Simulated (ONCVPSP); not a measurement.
# Pseudopotential generation for tantalum: ONCV, PBE, fully relativistic.

Input for ONCVPSP 4.0.1:

```
# ATOM AND REFERENCE CONFIGURATION
# atsym  z   nc   nv     iexc    psfile
  Ta 73.00   12    3        4      upf
#
#   n    l    f
    1    0    2.00
    2    0    2.00
    2    1    6.00
    3    0    2.00
    3    1    6.00
    3    2   10.00
    4    0    2.00
    4    1    6.00
    4    2   10.00
    4    3   14.00
    5    0    2.00
    5    1    6.00
    5    2    3.00
    6    0    1.75
    6    1    0.25
#
# PSEUDOPOTENTIAL AND OPTIMIZATION
# lmax
    2
#
#   l,   rc,      ep,       ncon, nbas, qcut
    0    2.25    0.00    5    8    2.40
    1    3.45    0.00    4    8    2.80
    2    3.00    0.00    4    9    5.10
#
# LOCAL POTENTIAL
# lloc, lpopt,  rc(5),   dvloc0
    4    5    1.65    0.00
#
# VANDERBILT-KLEINMAN-BYLANDER PROJECTORs
# l, nproj, debl
    0    3    3.70
    1    2    2.00
    2    2    2.80
#
# MODEL CORE CHARGE
# icmod, fcfact, rcfact
    3    3.00    1.65
#
# LOG DERIVATIVE ANALYSIS
# epsh1, epsh2, depsh
   -2.00    5.00    0.02
#
# OUTPUT GRID
# rlmax, drl
    6.00    0.01
#
# TEST CONFIGURATIONS
# ncnf
    4
# nvcnf
#   n    l    f
    3
    5    2    3.00
    6    0    2.00
    6    1    0.00
#
    3
    5    2    3.00
    6    0    1.00
    6    1    0.00
#
    3
    5    2    3.00
    6    0    0.00
    6    1    0.00
#
    3
    5    2    2.00
    6    0    2.00
    6    1    1.00
#
```

Command:

```bash
oncvpspr.x < Ta.dat > Ta.out
```

Output (shortened: citation, most of the input echo, consistency checks and plot data are left out):

```
ONCVPSP  (Optimized Norm-Conservinng Vanderbilt PSeudopotential)
relativistic version 4.0.1

#   n    l    f        energy (Ha)
    1    0    2.00    -2.4724904D+03
    2    0    2.00    -4.2452064D+02
    2    1    6.00    -3.5898179D+02    -4.0566517D+02
    3    0    2.00    -9.7255118D+01
    3    1    6.00    -7.8835790D+01    -8.8886099D+01
    3    2   10.00    -6.2537981D+01    -6.4726721D+01
    4    0    2.00    -1.9839482D+01
    4    1    6.00    -1.4077019D+01    -1.6390900D+01
    4    2   10.00    -7.9912679D+00    -8.4162713D+00
    4    3   14.00    -8.8736000D-01    -9.6018727D-01
    5    0    2.00    -2.6910173D+00
    5    1    6.00    -1.3718792D+00    -1.6934071D+00
    5    2    3.00    -1.3605824D-01    -1.5779842D-01
    6    0    1.75    -2.0955425D-01
    6    1    0.25    -5.4090190D-02    -7.0542387D-02

Reference configufation results
  iterations    34
  all-electron total energy (Ha)   -1.56258584D+04

Begin loop to  construct optimized pseudo wave functions
and semi-local pseudopoentials for all angular momenta

   Wellstate for l =  0  n =  8 kap= -1
     eigenvalue =   3.4904
     asymptotic potential =   3.9904
     half-point radius =  3.5260

   Wellstate for l =  0  n = 10 kap= -1
     eigenvalue =   7.1904
     asymptotic potential =   7.6904
     half-point radius =  3.9125

Calculating optimized projector #   1

 for l=   0

    Fraction of norm inside rc  0.175842
    Optimizing pswf for qcut=   2.39 a_B^-1,  ecut=   2.86 Ha
    Residual kinetic energy error=  1.54D-02 Ha

    Energy error per electron        Cutoff
         Ha          eV             Ha
         0.01000     0.27211        8.62
         0.00100     0.02721       28.48
         0.00010     0.00272       33.57
         0.00001     0.00027       38.60

Calculating optimized projector #   2

 for l=   0

    Fraction of norm inside rc  0.142267
    Optimizing pswf for qcut=   2.39 a_B^-1,  ecut=   2.86 Ha
    Residual kinetic energy error=  5.80D-01 Ha

    Energy error per electron        Cutoff
         Ha          eV             Ha
         0.01000     0.27211       39.22
         0.00100     0.02721       45.58
         0.00010     0.00272       49.90
         0.00001     0.00027       62.74

Calculating optimized projector #   3

 for l=   0

    Fraction of norm inside rc  0.104595
    Optimizing pswf for qcut=   2.39 a_B^-1,  ecut=   2.86 Ha
    Residual kinetic energy error=  1.18D+00 Ha

    Energy error per electron        Cutoff
         Ha          eV             Ha
         0.01000     0.27211       32.32
         0.00100     0.02721       56.69
         0.00010     0.00272       63.58
         0.00001     0.00027       79.16

   Wellstate for l =  1  n =  9 kap= -2
     eigenvalue =   1.9459
     asymptotic potential =   2.4459
     half-point radius =  6.4744

Calculating optimized projector #   1

 for l=   1

    Fraction of norm inside rc  0.215509
    Optimizing pswf for qcut=   2.80 a_B^-1,  ecut=   3.93 Ha
    Residual kinetic energy error=  2.95D-06 Ha

    Energy error per electron        Cutoff
         Ha          eV             Ha
         0.01000     0.27211        0.41
         0.00100     0.02721        2.00
         0.00010     0.00272        2.87
         0.00001     0.00027        3.73

Calculating optimized projector #   2

 for l=   1

    Fraction of norm inside rc  0.184615
    Optimizing pswf for qcut=   2.80 a_B^-1,  ecut=   3.93 Ha
    Residual kinetic energy error=  8.63D-03 Ha

    Energy error per electron        Cutoff
         Ha          eV             Ha
         0.01000     0.27211        3.82
         0.00100     0.02721        6.15
         0.00010     0.00272       18.24
         0.00001     0.00027       21.95

   Wellstate for l =  1  n =  9 kap=  1
     eigenvalue =   1.9295

Calculating optimized projector #   1

 for l=   1

    Fraction of norm inside rc  0.302356
    Optimizing pswf for qcut=   2.80 a_B^-1,  ecut=   3.93 Ha
    Residual kinetic energy error=  1.95D-05 Ha

    Energy error per electron        Cutoff
         Ha          eV             Ha
         0.01000     0.27211        0.60
         0.00100     0.02721        2.21
         0.00010     0.00272        3.35
         0.00001     0.00027        5.03

Calculating optimized projector #   2

 for l=   1

    Fraction of norm inside rc  0.200051
    Optimizing pswf for qcut=   2.80 a_B^-1,  ecut=   3.93 Ha
    Residual kinetic energy error=  1.18D-02 Ha

    Energy error per electron        Cutoff
         Ha          eV             Ha
         0.01000     0.27211        3.94
         0.00100     0.02721        9.25
         0.00010     0.00272       21.12
         0.00001     0.00027       23.80

   Wellstate for l =  2  n =  8 kap= -3
     eigenvalue =   2.6639
     asymptotic potential =   3.1639
     half-point radius =  4.8513

Calculating optimized projector #   1

 for l=   2

    Fraction of norm inside rc  0.792659
    Optimizing pswf for qcut=   5.09 a_B^-1,  ecut=  12.98 Ha
    Residual kinetic energy error=  8.26D-07 Ha

    Energy error per electron        Cutoff
         Ha          eV             Ha
         0.01000     0.27211        7.02
         0.00100     0.02721        8.96
         0.00010     0.00272       10.50
         0.00001     0.00027       11.64

Calculating optimized projector #   2

 for l=   2

    Fraction of norm inside rc  0.218025
    Optimizing pswf for qcut=   5.09 a_B^-1,  ecut=  12.98 Ha
    Residual kinetic energy error=  8.21D-05 Ha

    Energy error per electron        Cutoff
         Ha          eV             Ha
         0.01000     0.27211        9.53
         0.00100     0.02721       11.32
         0.00010     0.00272       13.55
         0.00001     0.00027       28.98

   Wellstate for l =  2  n =  8 kap=  2
     eigenvalue =   2.6422

Calculating optimized projector #   1

 for l=   2

    Fraction of norm inside rc  0.823018
    Optimizing pswf for qcut=   5.09 a_B^-1,  ecut=  12.98 Ha
    Residual kinetic energy error=  1.05D-06 Ha

    Energy error per electron        Cutoff
         Ha          eV             Ha
         0.01000     0.27211        7.22
         0.00100     0.02721        9.12
         0.00010     0.00272       10.61
         0.00001     0.00027       11.76

Calculating optimized projector #   2

 for l=   2

    Fraction of norm inside rc  0.219650
    Optimizing pswf for qcut=   5.09 a_B^-1,  ecut=  12.98 Ha
    Residual kinetic energy error=  1.01D-04 Ha

    Energy error per electron        Cutoff
         Ha          eV             Ha
         0.01000     0.27211        9.69
         0.00100     0.02721       11.43
         0.00010     0.00272       13.91
         0.00001     0.00027       31.72

Construct Vanderbilt / Kleinmman-Bylander projectors

B matrix Hermiticity error, ll=  0  kap= -1
   1   2   -2.2243D-04
   1   3   -2.4413D-04
   2   3   -2.8628D-04

  Orthonormal projector coefficients -1.7684E+01  1.1563E+01  3.1114E+00

B matrix Hermiticity error, ll=  1  kap= -2
   1   2    4.4115D-05

  Orthonormal projector coefficients  3.6357E+00  3.4434E-01

B matrix Hermiticity error, ll=  1  kap=  1
   1   2    4.8258D-05

  Orthonormal projector coefficients  3.8687E+00  4.1100E-01

B matrix Hermiticity error, ll=  2  kap= -3
   1   2    1.5127D-04

  Orthonormal projector coefficients  2.5601E+00 -4.1528E-01

B matrix Hermiticity error, ll=  2  kap=  2
   1   2    1.6290D-04

  Orthonormal projector coefficients  2.8939E+00 -4.2717E-01

 Orthonormal scalar projector coefficients, l =  1
  3.7007E+00  3.7013E-01  8.8799E-03  2.8310E-04

 Orthonormal spin-orbit projector coefficients, l =  1
 -4.1824E-01  1.8146E-01  4.1395E-02 -4.3843E-03

 Orthonormal scalar projector coefficients, l =  2
  2.6887E+00 -4.1744E-01  2.3414E-03 -3.6763E-05

 Orthonormal spin-orbit projector coefficients, l =  2
 -1.8670E-01  4.2320E-02  1.5927E-02 -3.4121E-04

Model core correction analysis
  based on d2Exc/dn_idn_j

d2excae - all-electron derivatives

   -1.593884D-02   -1.219022D-02   -6.249900D-03
   -1.218892D-02   -2.088571D-02   -1.556967D-02
   -6.247902D-03   -1.556811D-02   -2.210563D-02

d2excps - pseudofunction derivatives with no core correction

   -3.546307D-02   -1.769050D-02   -8.183687D-03
   -1.768800D-02   -2.600665D-02   -1.892792D-02
   -8.178366D-03   -1.892134D-02   -2.666136D-02

rms 2nd derivative error    7.591339E-03

rmatch, rhocmatch    1.9562    0.4911

Teter function model core charge with specified parameters

d2excps - pseudofunction derivatives with core correction

   -2.245720D-02   -1.302316D-02   -6.929195D-03
   -1.302191D-02   -2.070948D-02   -1.655620D-02
   -6.925861D-03   -1.655030D-02   -2.469313D-02

rms 2nd derivative error    2.437255E-03

Pseudoatom total energy   -4.778647

Diagnostic tests using Vanderbilt-Kleinman-Bylander pseudopotentials
  relativistic with J = L +/- 1/2 projectors

   l  kap   rcore       rmatch      e in        delta e    norm test   slope test

   0  -1   2.2581781   2.3267413  -0.2095542   0.0000003   1.0000341   1.0000288
   0  -1   2.2581781   2.3267413   3.4904458   0.0000326   1.0003354   1.0003354
   0  -1   2.2581781   2.3267413   7.1904458   0.0001342   1.0003573   1.0003573

   1  -2   3.4531451   3.5579900  -0.0540902  -0.0000001   1.0000026   0.9999975
   1   1   3.4531451   3.5579900  -0.0705424   0.0000003   1.0000054   1.0000368
   1  -2   3.4531451   3.5579900   1.9459098   0.0000194   1.0000762   1.0000762
   1   1   3.4531451   3.5579900   1.9077368   0.0000173   1.0000515   1.0000515

   2  -3   3.0092708   3.1006388  -0.1360582  -0.0000006   1.0000185   1.0000251
   2   2   3.0092708   3.1006388  -0.1577984  -0.0000001   1.0000196   1.0000174
   2  -3   3.0092708   3.1006388   2.6639418   0.0000034   1.0000394   1.0000394
   2   2   3.0092708   3.1006388   2.6494416   0.0000045   1.0000352   1.0000352

Diagnostic tests using Vanderbilt-Kleinman-Bylander pseudopotentials
  relativistic with scalar and spin-orbit non-local projectors

   l  kap   rcore       rmatch      e in        delta e    norm test   slope test

   0  -1   2.2581781   2.3267413  -0.2095542   0.0000003   1.0000341   1.0000288
   0  -1   2.2581781   2.3267413   3.4904458   0.0000326   1.0003354   1.0003354
   0  -1   2.2581781   2.3267413   7.1904458   0.0001342   1.0003573   1.0003573

   1  -2   3.4531451   3.5579900  -0.0540902  -0.0000002   1.0000021   1.0000027
   1   1   3.4531451   3.5579900  -0.0705424   0.0000002   1.0000049   1.0001257
   1  -2   3.4531451   3.5579900   1.9459098   0.0000192   1.0000777   1.0000777
   1   1   3.4531451   3.5579900   1.9077368   0.0000171   1.0000536   1.0000536

   2  -3   3.0092708   3.1006388  -0.1360582  -0.0006401   1.0013409   0.9984518
   2   2   3.0092708   3.1006388  -0.1577984  -0.0007086   1.0015181   0.9988048
   2  -3   3.0092708   3.1006388   2.6639418  -0.0006060   0.9998033   0.9998033
   2   2   3.0092708   3.1006388   2.6494416  -0.0005514   0.9998010   0.9998010

Ghost test for J = L + 1/2

 Testing for bound ghosts
   n   l    E NL Schr. Eq   E Basis Diag.   E Cutoff

       0                       -2.918235     67.80  WARNING - GHOST(-)
   1   0       -0.209554       -0.201067     67.80

   2   1       -0.054090       -0.049376     25.23

   3   2       -0.136059       -0.135829     49.00

 Testing for highly-localized positive-energy ghosts
       l    <radius>/rc     E Basis Diag.   E Cutoff

       0        0.483341        5.026630     67.80  WARNING - GHOST(+)

       0        0.820126       22.281694     67.80  WARNING - GHOST(+)

       1        0.562511        0.748110     25.23  WARNING - GHOST(+)

Ghost test for J = L - 1/2

 Testing for bound ghosts
   n   l    E NL Schr. Eq   E Basis Diag.   E Cutoff

       0                       -2.918235     67.80  WARNING - GHOST(-)
   1   0       -0.209554       -0.201067     67.80

   2   1       -0.070542       -0.067834     25.23

   3   2       -0.157798       -0.157657     49.00

 Testing for highly-localized positive-energy ghosts
       l    <radius>/rc     E Basis Diag.   E Cutoff

       0        0.483341        5.026630     67.80  WARNING - GHOST(+)

       0        0.820126       22.281694     67.80  WARNING - GHOST(+)

       1        0.448028        1.207587     25.23  WARNING - GHOST(+)

Test configuration 0

   n   l kap    f        eae           eps        diff
   1   0  -1  2.0000-2472.49038619
   2   0  -1  2.0000 -424.52063619
   2   1  -2  4.0000 -358.98179017
   2   1   1  2.0000 -405.66516836
   3   0  -1  2.0000  -97.25511782
   3   1  -2  4.0000  -78.83579003
   3   1   1  2.0000  -88.88609864
   3   2  -3  6.0000  -62.53798069
   3   2   2  4.0000  -64.72672103
   4   0  -1  2.0000  -19.83948219
   4   1  -2  4.0000  -14.07701857
   4   1   1  2.0000  -16.39089969
   4   2  -3  6.0000   -7.99126789
   4   2   2  4.0000   -8.41627133
   4   3  -4  8.0000   -0.88736000
   4   3   3  6.0000   -0.96018727
   5   0  -1  2.0000   -2.69101728
   5   1  -2  4.0000   -1.37187917
   5   1   1  2.0000   -1.69340715
   5   2  -3  1.8000   -0.13605824   -0.13605884   -5.99E-07
   5   2   2  1.2000   -0.15779842   -0.15779849   -6.70E-08
   6   0  -1  1.7500   -0.20955425   -0.20955394    3.07E-07
   6   1  -2  0.1667   -0.05409019   -0.05409028   -8.90E-08
   6   1   1  0.0833   -0.07054239   -0.07054209    2.99E-07

    Total energies and differences
      AE_ref= -1.56258584E+04  AE_tst= -1.56258584E+04  dif=  0.00E+00
      PS_ref= -4.77864712E+00  PS_tst= -4.77864712E+00  dif=  3.55E-15
      PSP excitation error= -3.55E-15

Test configuration 1

   n   l kap    f        eae           eps        diff
   1   0  -1  2.0000-2472.47578753
   2   0  -1  2.0000 -424.50630433
   2   1  -2  4.0000 -358.96746263
   2   1   1  2.0000 -405.65082697
   3   0  -1  2.0000  -97.24075466
   3   1  -2  4.0000  -78.82142750
   3   1   1  2.0000  -88.87173673
   3   2  -3  6.0000  -62.52363264
   3   2   2  4.0000  -64.71237436
   4   0  -1  2.0000  -19.82509818
   4   1  -2  4.0000  -14.06264289
   4   1   1  2.0000  -16.37651928
   4   2  -3  6.0000   -7.97691030
   4   2   2  4.0000   -8.40191096
   4   3  -4  8.0000   -0.87301315
   4   3   3  6.0000   -0.94583964
   5   0  -1  2.0000   -2.67662256
   5   1  -2  4.0000   -1.35746156
   5   1   1  2.0000   -1.67898225
   5   2  -3  1.8000   -0.12375282   -0.12348218    2.71E-04
   5   2   2  1.2000   -0.14521958   -0.14493366    2.86E-04
   6   0  -1  2.0000   -0.20013872   -0.19995632    1.82E-04
   6   1  -2  0.0000   -0.04702816   -0.04702816    0.00E+00
   6   1   1  0.0000   -0.06301944   -0.06301944    0.00E+00

    Total energies and differences
      AE_ref= -1.56258584E+04  AE_tst= -1.56258956E+04  dif= -3.72E-02
      PS_ref= -4.77864712E+00  PS_tst= -4.81581774E+00  dif= -3.72E-02
      PSP excitation error= -3.45E-05

Test configuration 2

   n   l kap    f        eae           eps        diff
   1   0  -1  2.0000-2472.74249444
   2   0  -1  2.0000 -424.77094857
   2   1  -2  4.0000 -359.23213905
   2   1   1  2.0000 -405.91564090
   3   0  -1  2.0000  -97.50543379
   3   1  -2  4.0000  -79.08610922
   3   1   1  2.0000  -89.13642302
   3   2  -3  6.0000  -62.78820568
   3   2   2  4.0000  -64.97694204
   4   0  -1  2.0000  -20.08982065
   4   1  -2  4.0000  -14.32731156
   4   1   1  2.0000  -16.64122298
   4   2  -3  6.0000   -8.24145360
   4   2   2  4.0000   -8.66647511
   4   3  -4  8.0000   -1.13745071
   4   3   3  6.0000   -1.21028104
   5   0  -1  2.0000   -2.94109666
   5   1  -2  4.0000   -1.62272747
   5   1   1  2.0000   -1.94395535
   5   2  -3  1.8000   -0.37607672   -0.37935397   -3.28E-03
   5   2   2  1.2000   -0.39956163   -0.40279189   -3.23E-03
   6   0  -1  1.0000   -0.42699195   -0.43147415   -4.48E-03
   6   1  -2  0.0000   -0.23591729   -0.23591729    0.00E+00
   6   1   1  0.0000   -0.26203096   -0.26203096    0.00E+00

    Total energies and differences
      AE_ref= -1.56258584E+04  AE_tst= -1.56255843E+04  dif=  2.74E-01
      PS_ref= -4.77864712E+00  PS_tst= -4.50271438E+00  dif=  2.76E-01
      PSP excitation error= -1.80E-03

Test configuration 3

psatom_r: WARNING lschvkbb convergence error n,l,kap,iter=   2   1  -2

,
ea(ii),et,emin,emax -3.735501E-01 -3.847302E-01 -3.847302E-01 -3.847302E-01
run_config_r: WARNING for fully non-local PS atom,
 WARNING no output for configuration 4

Test configuration 4

   n   l kap    f        eae           eps        diff
   1   0  -1  2.0000-2472.60902554
   2   0  -1  2.0000 -424.64294745
   2   1  -2  4.0000 -359.10403655
   2   1   1  2.0000 -405.78719386
   3   0  -1  2.0000  -97.37616393
   3   1  -2  4.0000  -78.95681800
   3   1   1  2.0000  -89.00718679
   3   2  -3  6.0000  -62.65939293
   3   2   2  4.0000  -64.84817529
   4   0  -1  2.0000  -19.96065679
   4   1  -2  4.0000  -14.19843442
   4   1   1  2.0000  -16.51213696
   4   2  -3  6.0000   -8.11301821
   4   2   2  4.0000   -8.53794908
   4   3  -4  8.0000   -1.00885664
   4   3   3  6.0000   -1.08173201
   5   0  -1  2.0000   -2.81126507
   5   1  -2  4.0000   -1.48439106
   5   1   1  2.0000   -1.80974480
   5   2  -3  1.2000   -0.21583512   -0.21742313   -1.59E-03
   5   2   2  0.8000   -0.24064029   -0.24211359   -1.47E-03
   6   0  -1  2.0000   -0.25733776   -0.25793962   -6.02E-04
   6   1  -2  0.6667   -0.08030955   -0.07893739    1.37E-03
   6   1   1  0.3333   -0.10168591   -0.10074192    9.44E-04

    Total energies and differences
      AE_ref= -1.56258584E+04  AE_tst= -1.56257873E+04  dif=  7.11E-02
      PS_ref= -4.77864712E+00  PS_tst= -4.70647000E+00  dif=  7.22E-02
      PSP excitation error= -1.07E-03
```

Note: ghosts flagged at negative energy: s at -79.4 eV; GHOST(+) flagged for p3/2 at 20.4 eV, p1/2 at 32.9 eV, s at 136.8 eV. A true bound ghost makes a file unfit for plane-wave use.

The run took about 12 s on one core of a shared server CPU.
